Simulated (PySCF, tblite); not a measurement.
C4H5BF2.
Atom-mapped SMILES: `[F:1][BH:2][C:3]1=[CH:4][CH2:5][C@H:6]1[F:7]` (hydrogens: H8 on B2; H9 on C4; H10, H11 on C5; H12 on C6)

Geometry (GFN2-xTB, Å), atoms numbered from 1 in this order:
```xyz
12
C4H5BF2 angstrom
F      2.851   -0.250   -0.956
B      2.088   -0.190    0.120
C      0.571   -0.008   -0.067
C     -0.258    0.138   -1.123
C     -1.522    0.142   -0.323
C     -0.592    0.054    0.911
F     -0.779   -1.053    1.698
H      2.623   -0.281    1.160
H     -0.090    0.240   -2.180
H     -2.140   -0.745   -0.451
H     -2.147    1.032   -0.393
H     -0.603    0.921    1.578
```

Jobs on this species (12 atoms, 52 electrons) with PySCF (density fitting). Hardware of each: one thread, Arm Neoverse N1 (aarch64) (shared host). Times come from a shared host and carry two figures at best.

**Question.** Rank these jobs by wall time, shortest first.
A. PBE0/pcSseg-1; shieldings, ring-centre shieldings, charges and field gradients; 144 basis functions
C. wB97X-D/def2-SVPD; 8 singlets by full TDDFT, 3 Tamm–Dancoff triplets, polarisability, density and orbital grids written; 186 basis functions
D. delta-SCF UKS SCAN, pcX-2 on the ionised atom, pcseg-1 elsewhere, spin-free X2C; ΔSCF core ionisation, 7 holes; 154 basis functions

**Answer.** A (28 s), C (58 s), D (2.3 min).

All jobs:

```json
{"level and settings": "PBE0/pcSseg-1", "work": "shieldings, ring-centre shieldings, charges and field gradients", "basis functions": "144", "SCF cycles": "14", "wall time": "28 s"}
{"level and settings": "wB97X-D/def2-SVPD", "work": "8 singlets by full TDDFT, 3 Tamm–Dancoff triplets, polarisability, density and orbital grids written", "basis functions": "186", "SCF cycles": "13", "wall time": "58 s"}
{"level and settings": "B3LYP/pcJ-1", "work": "spin–spin couplings from 12 perturbed nuclei, spin–dipole term for 3 of them", "basis functions": "239", "SCF cycles": "14", "wall time": "82 s"}
{"level and settings": "delta-SCF UKS SCAN, pcX-2 on the ionised atom, pcseg-1 elsewhere, spin-free X2C", "work": "ΔSCF core ionisation, 7 holes", "basis functions": "154", "SCF cycles": "134", "wall time": "2.3 min"}
```
